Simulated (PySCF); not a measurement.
Level of theory: B3LYP-D3(BJ)/def2-TZVP // PBE-D3(BJ)/def2-SVP (PySCF 2.14.0). Isolated molecules, 0 K electronic values unless said otherwise. B3LYP has the VWN-RPA correlation part, as in Gaussian. 

Reference species: [Mo(Cl)5(CH3)] (neutral, multiplicity 1).

```
Property                                                        Result
------------------------------------------------------------  --------
mean distance from the central atom to its bonded neighbours   2.294 Å
LUMO                                                          -5.52 eV
```

Changed species: [Mo(Cl)6] (0 of 6 Cl replaced by CH3; the reference has 1 of 6 Cl replaced by CH3).

Task: What does the change do to the mean distance from the central atom to its bonded neighbours and LUMO?

Result: the mean distance from the central atom to its bonded neighbours goes up by 0.021 Å, to 2.315 Å; the LUMO drops by 0.57 eV, to -6.09 eV.
